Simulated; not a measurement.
All-electron atom: Am XLIV in [Kr] 4d10 4f6.

Method: scalar-relativistic Kohn-Sham, PBEsol, spin-polarised, spherical densities, finite nucleus; open shells are filled with parallel spins first (spin-orbit coupling, left out, can overturn this in heavy ions); Fermi nuclear charge, rms radius 5.9048 fm; computed with a radial shooting solver on a logarithmic mesh with Libxc functionals.

Energy parts (hartree):
| part | energy |
|---|---|
| total | -29245.2529 |
| kinetic | 35014.0211 |
| electron-nucleus | -70978.5935 |
| Hartree | 7139.6057 |
| exchange-correlation | -420.2862 |

Orbitals (lengths in bohr, moments of r in powers of bohr; <r^-3> diverges for s and p1/2; r(90%) holds 90 % of the orbital's charge):
orbital  occ.  eigenvalue (hartree)  r(90%)      <r>  <r^-3>       <r^4>
1s down     1             -4672.873  0.0242  0.01302       -   1.651e-07
1s up       1             -4672.872  0.0242  0.01302       -   1.651e-07
2s up       1             -937.8440  0.0854  0.05460       -  0.00002223
2s down     1             -937.8267  0.0854  0.05460       -  0.00002222
2p up       3             -782.5394  0.0840  0.05131   54500  0.00002087
2p down     3             -782.5234  0.0840  0.05131   54510  0.00002086
3s up       1             -287.2893   0.206   0.1405       -   0.0007689
3s down     1             -286.9216   0.206   0.1404       -   0.0007664
3p up       3             -244.3660   0.217   0.1451   13520   0.0009305
3p down     3             -243.9731   0.217   0.1450   13550   0.0009270
3d up       5             -209.0967   0.204   0.1321    1458   0.0007142
3d down     5             -208.7898   0.204   0.1319    1463   0.0007102
4s up       1             -117.6525   0.416   0.2929       -     0.01311
4s down     1             -117.1424   0.417   0.2933       -     0.01318
4p up       3             -102.8254   0.447   0.3120    4073     0.01727
4p down     3             -102.3563   0.448   0.3124    4050     0.01737
4d up       5             -89.06604   0.461   0.3151   422.2     0.01907
4d down     5             -88.59813   0.462   0.3158   419.2     0.01923
4f up       6             -75.77109   0.441   0.2945   102.5     0.01558
4f down     0             -75.21343   0.443   0.2954   102.0     0.01581
5s up       0             -62.58651   0.733   0.5281       -      0.1299
5s down     0             -62.35390   0.735   0.5294       -      0.1311
5p up       0             -56.43833   0.785   0.5634    1582      0.1702
5p down     0             -56.23501   0.787   0.5648    1569      0.1718

The highest occupied level is 4f up at -2061.8 eV. Spin moment in Bohr magnetons: 6. The density falls to 0.001 e/bohr^3 at r = 0.94 bohr.

Time and hardware: the calculation behind this took 0.2 s on one thread (processor not recorded).
